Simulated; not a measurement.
Reactions of `CO[SiH](Cl)OC`.

Isolated molecules relaxed with PBE0-D4/def2-TZVP; ΔE leaves out vibrations. CCSD(T)/CBS is the MP2 limit (def2-TZVPP, def2-QZVPP) plus CCSD(T) − MP2 in def2-TZVPP, frozen cores. This one scheme is used for every species, atoms too. DFT in def2-TZVPP. Open shells (•) are unrestricted, without spin–orbit coupling. Spin–orbit coupling would lower the free atoms: a little for C, Cl, O, Si. Elements past krypton have def2 core potentials. For Ga, Hf outer-core shells are correlated without core-valence functions, so the limit isn't a true one: a few kJ/mol of doubt a bond, and 10 to 20 or more in all where bonds break to atoms. Scalar relativity is left out up to krypton. One conformer a species, not always the lowest. Close contacts that the SMILES don't draw, and that count in the energies: H···Hf 2.70 Å in `C[S][Hf]([F])([F])[F]`.

```csv
reaction,PBE0-D4 (kJ/mol)
`CO[SiH](Cl)OC` + `CC[N](C)[GaH][CH3]` → `CCN(C)[Si](Cl)(OC)OC` + `[CH3][GaH2]`,-25
`CO[SiH](Cl)OC` + CH₃SH → `CO[SiH](Cl)SC` + CH₃OH,40
`CO[SiH](Cl)OC` + NH₃ → `CO[SiH](N)Cl` + CH₃OH,41
`CO[SiH](Cl)OC` → `CO[SiH2]Cl` + `C=O`,225
`CO[SiH](Cl)OC` → 2 C• + Cl• + 7 H• + 2 O• + Si•,4958
`CO[SiH](Cl)OC` + HCl → `CO[SiH](Cl)Cl` + CH₃OH,-1
`CO[SiH](Cl)OC` → `[CH2]` (triplet) + `CO[SiH](O)Cl`,374
`CO[SiH](Cl)OC` + `[F][Hf]([F])([F])[SH]` → `C[S][Hf]([F])([F])[F]` + `CO[SiH](O)Cl`,-42
`CO[SiH](Cl)OC` + H–F → `CO[SiH](F)OC` + HCl,-45
```

(1) Give the CCSD(T)/CBS values in the same order. (Estimate.)

Largest T1 diagnostic: 0.016, for `[F][Hf]([F])([F])[SH]`.

Answers

(1) The calculation gave: -15, 48, 46, 220, 4986, 6, 375, -44, -50 kJ/mol.

Wall times of runs on species here (2 to 24 atoms): PBE0-D4/def2-TZVPP single point (19 runs), 0.15 to 14 s each on 2 to 6 threads, plus one NVIDIA H100 GPU for 5 of the runs; PBE0-D4/def2-TZVP relaxation (19 runs), 0.65 to 92 s each on 2 to 6 threads, plus one NVIDIA H100 GPU for 7 of the runs. They ran on various AMD EPYC, Arm Neoverse and Intel Xeon processors (where recorded). Some hosts and some GPUs were shared, so the times are rough. The program was a development build.
